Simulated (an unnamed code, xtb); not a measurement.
One start relaxed at several levels (xtb for GFN2-xTB, else the unnamed code in def2-TZVP; the unnamed code runs restricted): C6H4, drawn as C#CC=C=C=C.

```xyz
10

C      0.2273     1.5070    -1.3702
C     -0.3593     2.4899    -1.7488
C     -0.5757    -1.8695     1.9055
C     -0.0723    -1.1304     0.9588
C      0.4230    -0.4026     0.0270
C      0.9270     0.3368    -0.9202
H     -0.8743     3.3527    -2.0811
H     -0.1415    -1.8498     2.8958
H     -1.4283    -2.5027     1.7015
H      1.8740     0.0686    -1.3683
```
Charge 0, spin multiplicity 1.

Bonds are judged by distance (1.2 times the sum of covalent radii, 1.32 for bridging hydrogen, 1.5 where pieces are held stiffly; atoms across a flat four-ring of two O, N, S or halogen bridges, and doubly bridged s-block atoms, are not joined).

| level | first stationary point | lowering from it (kcal/mol) | final structure | point group | C–C bonds (Å) | C–H bonds (Å) | lowest mode (cm⁻¹) | rough cost (core-s, shared machine) |
|---|---|---|---|---|---|---|---|---|
| GFN2-xTB | minimum | 0.0 | same bonds | Cs | 1.203 to 1.404 | 1.049 to 1.085 | 86 | - |
| PBE-D3(BJ) | minimum | 0.0 | same bonds | Cs | [?] | [?] | 92 | 200 |

**Question.** Estimate the withheld PBE-D3(BJ) entries.

**Answer.** 
- PBE-D3(BJ), C–C bonds (Å): 1.216 to 1.411
- PBE-D3(BJ), C–H bonds (Å): 1.070 to 1.097
